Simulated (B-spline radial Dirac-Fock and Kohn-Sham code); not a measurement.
X-ray scattering factor of Bh⁹⁸⁺

System: bohrium as Bh⁹⁸⁺, 1s2 2s2 2p5 (predicted ground configuration).

The run's input, task.json:

```json
{"items": [{
  "Z": 107,
  "q": 98,
  "cfg": [[1, 0, 2], [2, 0, 2], [2, 1, 5]],
  "A": 270,
  "rrms": 5.9733,
  "do": ["scatter"],
  "s": [0.0, 0.07, 0.09, 0.11, 0.14, 0.17, 0.21, 0.25, 0.31, 0.38, 0.47, 0.57, 0.7, 0.86, 1.06, 1.3, 1.59, 1.96, 2.4, 2.95, 3.62, 4.44, 5.45],
  "pz": [0, 0.1, 0.2, 0.3, 0.4, 0.5, 0.6, 0.8, 1.0, 1.2, 1.4, 1.6, 1.8, 2.0, 2.5, 3.0, 4.0, 5.0, 7.0, 10.0, 15.0, 20.0, 30.0, 40.0, 60.0, 100.0],
  "hv_scatter": [8047.8, 20000, 30000, 50000, 100000, 200000, 500000, 1000000]
}]}
```

Launch: `python xray_run.py task.json out`

The computed values come from a radial finite-basis atomic code: Dirac-Fock densities. f₀ is the Fourier transform of the spherical electron density, S the Waller-Hartree incoherent function, and s = sin θ/λ.

```tsv
s (Å⁻¹)	f₀	S
0	9.000	0.000
0.07	8.999	0.001
0.09	8.999	0.001
0.11	8.999	0.002
0.14	8.998	0.003
0.17	8.997	0.004
0.21	8.995	0.007
0.25	8.993	0.009
0.31	8.989	0.014
0.38	8.983	0.021
0.47	8.974	0.033
0.57	8.962	0.048
0.7	8.943	0.072
0.86	8.914	0.108
1.06	8.869	0.164
1.3	8.805	0.244
1.59	8.710	0.361
1.96	8.565	0.539
2.4	8.360	0.788
2.95	8.059	1.146
3.62	7.638	1.634
4.44	7.068	2.273
5.45	6.325	3.069
```

f₀ starts at the number of electrons, 9. The sum of ⟨r²⟩ over the electrons is 0.01594 bohr².
